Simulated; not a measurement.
Input and output for Cu(NCMe)(OH) (C2H4CuNO).

```yaml
crystal:
  periodic: [false, false, false]
  atoms:
    - {symbol: Cu, position_ang: [-0.015071, 0.061021, -2.175323]}
    - {symbol: N, position_ang: [-0.032765, 0.078126, -0.389573]}
    - {symbol: C, position_ang: [-0.040704, 0.080996, 0.777694]}
    - {symbol: C, position_ang: [-0.050925, 0.084119, 2.224061]}
    - {symbol: H, position_ang: [-0.587512, 0.970308, 2.597239]}
    - {symbol: H, position_ang: [0.977613, 0.105974, 2.617423]}
    - {symbol: H, position_ang: [-0.554813, -0.817173, 2.607121]}
    - {symbol: O, position_ang: [-0.032935, 0.121051, -3.937590]}
    - {symbol: H, position_ang: [0.337112, -0.684422, -4.321041]}
basis:
  gaussian: {orbitals: def2-mTZVPP}
hamiltonian: {xc: {name: HSE06}}
scf: {omitted_lower_state_checks: [starts]}
output: {forces: true}
```

```sh
$ dft run in.yaml --threads 4 --pin off --events-out ev --progress --plain --max-ram 3916MiB
```

Output, abridged:

```
Functional definition: HSE06
1342 factors; integrals over basis functions are off by at most 1.2e-3 eV
94 factors; integrals over basis functions are off by at most 7.0e-7 eV
mean field evaluation 1: about -50292.9073 eV, gradient 9.0e1 eV
mean field evaluation 2: about -49863.6063 eV, gradient 5.5e2 eV
mean field evaluation 4: about -50304.1744 eV, gradient 3.9e1 eV
mean field evaluation 8: about -50305.7897 eV, gradient 1.1e0 eV
mean field evaluation 16: about -50306.0449 eV, gradient 7.6e-4 eV
mean field -50306.04487158 eV, -1848.7130503687 hartree, gradient 4.3e-5 eV, S^2 0.000000; 0 other end points of the search recorded, 0 dependent functions left out
reference -50306.04492284 eV, -1848.7130522525 hartree; 30, 30 occupied and 109, 109 virtual orbitals, 1342 factors
Total energy: -50306.04492284 eV, -1848.7130522525 hartree
Atom 0 at    -0.015071     0.061021    -2.175323 Å, force     0.005902    -0.012427    -0.033123 eV/Å
Atom 1 at    -0.032765     0.078126    -0.389573 Å, force    -0.021717     0.015346     2.602325 eV/Å
Atom 2 at    -0.040704     0.080996     0.777694 Å, force     0.019179    -0.013022    -1.907089 eV/Å
Atom 3 at    -0.050925     0.084119     2.224061 Å, force    -0.006853     0.007864     0.254059 eV/Å
Atom 4 at    -0.587512     0.970308     2.597239 Å, force     0.128828    -0.212030    -0.131995 eV/Å
Atom 5 at     0.977613     0.105974     2.617423 Å, force    -0.250077    -0.005757    -0.151388 eV/Å
Atom 6 at    -0.554813    -0.817173     2.607121 Å, force     0.122910     0.218105    -0.145993 eV/Å
Atom 7 at    -0.032935     0.121051    -3.937590 Å, force     0.138359    -0.295910    -0.579822 eV/Å
Atom 8 at     0.337112    -0.684422    -4.321041 Å, force    -0.136530     0.297830     0.093026 eV/Å
Dipole moment:     0.087013    -0.215026     1.919234 e Å
Checks for a lower state left out: starts
```

It took 1.5 s on 4 threads of Intel Xeon 6975P-C on a shared host.

HSE06 is defined as in plane-wave codes, on full-range PBE exchange.
